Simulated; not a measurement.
`C[O][GeH]` + `CN(C)[SiH](O)O` → `C[N](C)[GeH]` + `CO[SiH](O)O`  (redistribution)

Program: an electronic-structure code. Geometries: PBE0-D4/def2-TZVP. ΔE: electronic, gas phase. CCSD(T)/CBS is the MP2 limit (def2-TZVPP, def2-QZVPP) plus CCSD(T) − MP2 in def2-TZVPP, frozen cores. DFT in def2-TZVPP. For Ge outer-core shells are correlated without core-valence functions, which leaves a few kJ/mol of doubt a bond. Scalar relativity is left out up to krypton. Each species was taken in one conformer, which may not be the lowest.

| species | ωB97M-V energy (Eh) |
| --- | --- |
| `C[O][GeH]` | -2192.60530 |
| `CN(C)[SiH](O)O` | -576.44663 |
| `C[N](C)[GeH]` | -2212.02273 |
| `CO[SiH](O)O` | -557.04671 |

Q: Work out ΔE.

A: ΔE = (-2212.02273) + (-557.04671) − (-2192.60530) − (-576.44663) = -0.01751 Eh = -46.0 kJ/mol. CCSD(T)/CBS gives -55.7 kJ/mol.

Largest T1 diagnostic among the species: 0.016.

In def2-TZVPP, CCSD(T) changes the Hartree–Fock value by −4.0 kJ/mol (the triples alone add −1.1 kJ/mol) and MP2 changes it by −6.6 kJ/mol.

Wall-clock times of runs on species here: PBE0-D4/def2-TZVP vibrational analysis (3 runs), 57 s to 2.6 min each. They ran on 2 to 4 threads of AMD EPYC 9R45 (where recorded). Some shared hosts; development build.
